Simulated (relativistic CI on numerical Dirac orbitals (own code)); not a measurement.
Slater and spin-orbit integrals, Sg³⁴⁺

Computed by Dirac-Coulomb-Breit CI, KLI orbitals optimised for each configuration, a model potential for QED, unscaled Slater integrals (own radial code, finite nucleus).

Slater integrals F^k, G^k are unscaled and averaged over j, outside the closed core [Kr] 4d10 4f14; ζ comes from projecting the Hamiltonian with its Breit term on Σ l·s of the shell.

- 5s²5p⁶5d⁴: F^2(5d,5d) = 179150, F^4(5d,5d) = 124210, ζ(5d) = 90627 cm⁻¹; <r>(5d) = 0.5786, <r^2>(5d) = 0.3765 (bohr units).
- 5s²5p⁶5d³5f: F^2(5d,5d) = 179150, F^4(5d,5d) = 124200, ζ(5d) = 90825, F^2(5d,5f) = 171170, F^4(5d,5f) = 117440, G^1(5d,5f) = 211090, G^3(5d,5f) = 136440, G^5(5d,5f) = 100210, ζ(5f) = 16147 cm⁻¹; <r>(5d) = 0.5785, <r^2>(5d) = 0.3765, <r>(5f) = 0.6125, <r^2>(5f) = 0.4254 (bohr units).
- 5s²5p⁵5d⁵: ζ(5p) = 909050, F^2(5d,5d) = 179230, F^4(5d,5d) = 124260, F^2(5p,5d) = 184550, G^1(5p,5d) = 227060, G^3(5p,5d) = 145440, ζ(5d) = 90948 cm⁻¹; <r>(5p) = 0.5317, <r^2>(5p) = 0.3172, <r>(5d) = 0.5783, <r^2>(5d) = 0.3762 (bohr units).

Q: Give the Racah parameters of the d shell in 5s²5p⁶5d⁴.

A: B = F²/49 − 5F⁴/441 = 2248 cm⁻¹ and C = 35F⁴/441 = 9858 cm⁻¹.

Averages of the first 10 configurations, taken without configuration mixing, which lowers the lowest level and can move excited configurations by several eV; other configurations of the list can lie among them:

```json
{"Configuration": "5s²5p⁶5d⁴", "Parity": "even", "States": "210", "Average energy above the lowest level (eV)": "69.9"}
{"Configuration": "5s²5p⁶5d³5f", "Parity": "odd", "States": "1680", "Average energy above the lowest level (eV)": "270.9"}
{"Configuration": "5s²5p⁵5d⁵", "Parity": "odd", "States": "1512", "Average energy above the lowest level (eV)": "295.8"}
{"Configuration": "5s²5p⁶5d³5g", "Parity": "even", "States": "2160", "Average energy above the lowest level (eV)": "455.3"}
{"Configuration": "5s²5p⁶5d³6s", "Parity": "even", "States": "240", "Average energy above the lowest level (eV)": "309.5"}
{"Configuration": "5s5p⁶5d⁵", "Parity": "even", "States": "504", "Average energy above the lowest level (eV)": "513.7"}
{"Configuration": "5s²5p⁶5d²5f6s", "Parity": "odd", "States": "1260", "Average energy above the lowest level (eV)": "511.8"}
{"Configuration": "5s²5p⁶5d³6p", "Parity": "odd", "States": "720", "Average energy above the lowest level (eV)": "404.2"}
{"Configuration": "5s5p⁶5d⁴5f", "Parity": "odd", "States": "5880", "Average energy above the lowest level (eV)": "713.6"}
{"Configuration": "5s²5p⁶5d²6s6p", "Parity": "odd", "States": "540", "Average energy above the lowest level (eV)": "645.4"}
```

Time and hardware: the run behind this needed 3.8 s of wall time on one thread of Arm Neoverse N1. The host was shared with other jobs, which can slow a run.
